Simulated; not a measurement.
**Question.** Name a neutral molecule of B, C, Cl and H with HOMO energy (B3LYP/def2-TZVPP) between -8.05 and -7.75 eV and HOMO–LUMO gap (B3LYP/def2-TZVPP) between 5.95 and 6.25 eV (PBE0-D4/def2-TZVP geometry).

**Answer.** `C=CB(C)Cl` (-7.99 eV, 5.97 eV). Other molecules can fit too; these were computed, each in one conformer that needn't be the lowest.

B3LYP here is the variant with VWN-RPA as its local correlation; programs differ in this.

Wall-clock time of a run on this molecule: PBE0-D4/def2-TZVP vibrational analysis, 2 min. It ran on 4 threads of Arm Neoverse V2. Shared host; development build.
